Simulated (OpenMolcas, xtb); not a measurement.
C2H8BN (SMILES BN(C)C): the dipole moment, rung by rung

The species is C2H8BN (12 atoms), meant as a singlet with charge 0. SMILES: `BN(C)C`. The coordinates come from a PBE0-D4/def2-TZVP relaxation.

Quantity: the dipole moment, in D. The values are calculated.

```json
{"level": "GFN2-xTB", "kind": "semi-empirical", "program": "xtb", "value (D)": "2.14"}
{"level": "GFN0-xTB", "kind": "semi-empirical", "program": "xtb", "value (D)": "1.94"}
{"level": "HF/cc-pVDZ", "kind": "Hartree–Fock", "program": "OpenMolcas", "value (D)": "1.79"}
{"level": "SVWN5/cc-pVDZ", "kind": "LDA", "program": "OpenMolcas", "value (D)": "2.31"}
{"level": "revPBE/cc-pVDZ", "kind": "GGA", "program": "OpenMolcas", "value (D)": "2.21"}
{"level": "M06-L/cc-pVDZ", "kind": "meta-GGA", "program": "OpenMolcas", "value (D)": "2.18"}
{"level": "PBE0/cc-pVDZ", "kind": "global hybrid", "program": "OpenMolcas", "value (D)": "2.12"}
```

The values span 1.79 to 2.31 D. Magnitudes only.

Wall time of the runs with 12 atoms in the input: OpenMolcas (5 runs), 14 s to 1.9 min each. They ran on one thread of Arm Neoverse V2 or Intel Xeon Platinum 8259CL (Skylake/Cascade Lake). Each time covers all that its run computed. The hosts were shared, so the times are rough.
